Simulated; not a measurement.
Re2+, 73 electrons, occupied as [Kr] 4d10 4f14 5s1 5p6 5d5 6d1 (not the ground configuration). All-electron calculation, Dirac Kohn-Sham, PBE, spin-unpolarised, spherical densities, finite nucleus; open shells fill j = l - 1/2 first; Fermi nuclear charge, rms radius 5.3698 fm. Program: a radial shooting solver on a logarithmic mesh with Libxc functionals.

X-ray form factor f0, the Fourier transform of the density (f0(0) = 73):

| sin(theta)/lambda (1/angstrom) | f0 (electrons) |
|---|---|
| 0.05 | 71.928 |
| 0.1 | 69.482 |
| 0.15 | 66.521 |
| 0.2 | 63.218 |
| 0.25 | 59.708 |
| 0.3 | 56.209 |
| 0.4 | 49.776 |
| 0.5 | 44.298 |
| 0.6 | 39.635 |
| 0.8 | 32.038 |
| 1 | 26.186 |
| 1.25 | 21.017 |
| 1.5 | 17.752 |
| 2 | 14.058 |

Time and hardware: the calculation behind this took 0.17 s on one thread (processor not recorded).
